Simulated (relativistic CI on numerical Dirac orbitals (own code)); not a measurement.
**Po⁶¹⁺: q coefficients**

Calculated at this level of theory: Dirac-Coulomb-Breit CI, separate exchange-only KLI orbitals for each configuration, derivatives by finite differences, unscaled Slater integrals, QED left out (own radial code, finite nucleus).

CI space (outside the closed core [Ne]): 3s2.3p6.3d5, 3s2.3p5.3d6, 3s2.3p4.3d7, 3s.3p6.3d6, 3p6.3d7, 3s.3p5.3d7, 3s2.3p6.3d4.4s, 3s2.3p6.3d3.4s2. Levels of other configurations are missing.

With x = (α/α₀)² − 1 an excitation energy changes as ω = ω₀ + qx; K = 2q/ω₀ is the relative enhancement. Terms are leading LS components, so labels can repeat.

Lowest level 3s2.3p6.3d5 2D_5/2.

| Level | ω₀ (cm⁻¹) | q (cm⁻¹) | K |
| --- | --- | --- | --- |
| 3s2.3p6.3d5 6S_5/2 | 924522 | 1.074e+06 | 2.32 |
| 3s2.3p6.3d5 4G_7/2 | 1031749 | 1.056e+06 | 2.05 |
| 3s2.3p6.3d5 2H_11/2 | 1040682 | 1.036e+06 | 1.99 |
| 3s2.3p6.3d5 4D_3/2 | 1052760 | 1.072e+06 | 2.04 |
| 3s2.3p6.3d5 2G_9/2 | 1100386 | 1.055e+06 | 1.92 |
| 3s2.3p6.3d5 2D_5/2 | 1140287 | 1.069e+06 | 1.88 |
| 3s2.3p6.3d5 2F_7/2 | 1181136 | 1.063e+06 | 1.8 |
| 3s2.3p6.3d5 4P_1/2 | 1187143 | 1.102e+06 | 1.86 |
| 3s2.3p6.3d5 2D_3/2 | 1361046 | 1.11e+06 | 1.63 |
| 3s2.3p6.3d5 6S_5/2 | 1943082 | 2.135e+06 | 2.2 |
| 3s2.3p6.3d5 4G_11/2 | 2030400 | 2.111e+06 | 2.08 |
| 3s2.3p6.3d5 4D_7/2 | 2030549 | 2.132e+06 | 2.1 |
| 3s2.3p6.3d5 4G_9/2 | 2050614 | 2.118e+06 | 2.07 |

At this charge energies of transitions that change n are usually good to better than 1 %, and those within a shell (Δn = 0) to a few per cent.
